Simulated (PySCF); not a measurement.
Nitrosyl bromide, BrNO.
Z-matrix (Å and degrees, PBE0-D3(BJ)/def2-SVP geometry), rows numbered from 1:
```
O 
N   1  1.1292
Br  2  2.1325  1  114.96
```

Method: PBE0-D3(BJ)/def2-SVP geometry optimisation, gas phase (PySCF).

Masses are those of the commonest isotopes; rigid-rotor values at the optimised geometry. 

Question: What are A, B and C (cm⁻¹)?

Answer: Ia = 5.77, Ib = 134.03, Ic = 139.80 u·Å²; 505379 MHz·u·Å²/I gives 87564, 3771 and 3615 MHz, that is A = 2.92083, B = 0.12577, C = 0.12058 cm⁻¹.

Question: Classify the top.

Answer: A near-prolate asymmetric top. Ray's parameter κ = (2B − A − C)/(A − C) = -0.996; −1 is the prolate and +1 the oblate limit.

Question: Give the coordinates in the principal-axis frame, origin at the centre of mass.

Answer: The sense of each axis is arbitrary; atoms in the order of the calculation.
| atom | mass (u) | a (Å) | b (Å) | c (Å) |
| --- | --- | --- | --- | --- |
| O1 | 15.995 | -2.111 | 0.341 | 0.000 |
| N2 | 14.003 | -1.387 | -0.526 | 0.000 |
| Br3 | 78.918 | 0.674 | 0.024 | 0.000 |

Question: Which lines would a microwave search look for?

Answer: The dipole components are |μa| = 1.82 D, |μb| = 0.06 D, |μc| = 0.00 D; the mirror of this Cs structure is the ab plane, so μc vanishes by symmetry and there are no c-type lines. Intensities carry the squares of the components, which stand as 1.00 : 0.00 (a : b). Some of the stronger lines:

```tsv
type	branch	J(Ka,Kc)	MHz	lower level (cm⁻¹)
a	Q	3(1,2) ← 3(1,3)	934	4.260
a	Q	4(1,3) ← 4(1,4)	1557	5.235
a	R	1(0,1) ← 0(0,0)	7386	0.000
a	R	2(1,2) ← 1(1,1)	14616	3.041
a	R	2(0,2) ← 1(0,1)	14771	0.246
a	R	2(1,1) ← 1(1,0)	14927	3.047
a	R	3(0,3) ← 2(0,2)	22156	0.739
a	R	3(2,2) ← 2(2,1)	22157	11.930
a	R	3(2,1) ← 2(2,0)	22158	11.930
a	R	3(1,2) ← 2(1,1)	22390	3.545
a	R	4(0,4) ← 3(0,3)	29540	1.478
a	R	4(2,3) ← 3(2,2)	29542	12.669
a	R	4(3,2) ← 3(3,1)	29543	26.657
a	R	4(2,2) ← 3(2,1)	29544	12.669
a	R	4(1,3) ← 3(1,2)	29853	4.291
```

Stationary, but not proved a minimum. Constants of a rigid frame at the computed geometry: no zero-point averaging, no centrifugal distortion. Quadrupole hyperfine structure (14N, 79Br) is left out.

The PBE0-D3(BJ)/def2-SVP geometry optimisation behind this (3 atoms in its input) took 9 s of wall time on one thread of Arm Neoverse N1, with a peak memory of 0.28 GiB. The host was shared with other jobs.
